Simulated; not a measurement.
C₁₀H₁₈Zr⁺, that is ZrCp*H3 with one electron fewer. Charge 1, multiplicity 2. Geometry r2SCAN-D4/def2-SVP; atoms count from 1.

| atom | x (Å) | y (Å) | z (Å) |
| --- | --- | --- | --- |
| Zr1 | 1.586 | -1.080 | -0.332 |
| C2 | -1.869 | -1.580 | -1.173 |
| C3 | -0.926 | -0.658 | -0.513 |
| C4 | -0.567 | -0.683 | 0.896 |
| C5 | -1.047 | -1.701 | 1.877 |
| C6 | 0.189 | 0.478 | 1.151 |
| C7 | 0.642 | 0.996 | 2.462 |
| C8 | 0.402 | 1.187 | -0.141 |
| C9 | 1.096 | 2.489 | -0.264 |
| C10 | -0.233 | 0.448 | -1.157 |
| C11 | -0.316 | 0.768 | -2.612 |
| H12 | -2.894 | -1.161 | -1.111 |
| H13 | -1.904 | -2.563 | -0.680 |
| H14 | -1.648 | -1.704 | -2.244 |
| H15 | -0.552 | -1.589 | 2.850 |
| H16 | -0.870 | -2.730 | 1.524 |
| H17 | -2.134 | -1.599 | 2.037 |
| H18 | 1.650 | 1.434 | 2.409 |
| H19 | -0.036 | 1.807 | 2.792 |
| H20 | 0.633 | 0.218 | 3.237 |
| H21 | 1.999 | 2.538 | 0.363 |
| H22 | 0.427 | 3.298 | 0.086 |
| H23 | 1.373 | 2.710 | -1.303 |
| H24 | 0.388 | 1.562 | -2.891 |
| H25 | -1.333 | 1.109 | -2.874 |
| H26 | -0.102 | -0.111 | -3.241 |
| H27 | 2.244 | -1.331 | 1.365 |
| H28 | 2.642 | 0.087 | -1.278 |
| H29 | 1.159 | -2.639 | -1.238 |

In the def2 sets Zr takes a core potential; there is no spin–orbit coupling. Single mean-field runs in def2-TZVP are fitted with def2-universal-jkfit.

Q: Estimate the Mulliken populations from the PBE0/def2-TZVP orbitals of the program.

A: 
```tsv
atom	charge (e)	spin (α − β)	d electrons
Zr1	0.40	0.14	2.21
C2	-0.38	-0.01	–
C3	0.10	0.48	–
C4	-0.02	-0.13	–
C5	-0.40	0.00	–
C6	0.06	0.26	–
C7	-0.38	0.00	–
C8	0.06	0.24	–
C9	-0.38	0.00	–
C10	-0.01	-0.12	–
C11	-0.40	0.00	–
H12	0.20	0.05	–
H13	0.18	0.01	–
H14	0.18	0.01	–
H15	0.16	0.00	–
H16	0.17	0.00	–
H17	0.18	0.00	–
H18	0.17	0.01	–
H19	0.19	0.03	–
H20	0.17	0.00	–
H21	0.17	0.01	–
H22	0.19	0.02	–
H23	0.17	0.00	–
H24	0.16	0.00	–
H25	0.18	0.00	–
H26	0.17	0.00	–
H27	-0.08	-0.01	–
H28	-0.08	-0.01	–
H29	-0.11	0.02	–
```
Mulliken values depend strongly on the basis.

Q: Where does the spin sit?

A: Summed by element: Zr 0.14, C 0.72, H 0.14, of 1 unpaired in all. Largest on single atoms: C3 0.48, C6 0.26, C8 0.24.

Q: And the Mayer bond orders between heavy atoms (over 0.3)?

A: Zr1–C4 0.33 (2.51 Å); Zr1–C10 0.32 (2.51 Å); C2–C3 1.07 (1.47 Å); C3–C4 1.05 (1.45 Å); C3–C10 1.04 (1.46 Å); C4–C5 1.02 (1.49 Å); C4–C6 1.28 (1.41 Å); C6–C7 1.06 (1.48 Å); C6–C8 0.95 (1.49 Å); C8–C9 1.06 (1.48 Å); C8–C10 1.28 (1.41 Å); C10–C11 1.02 (1.49 Å).
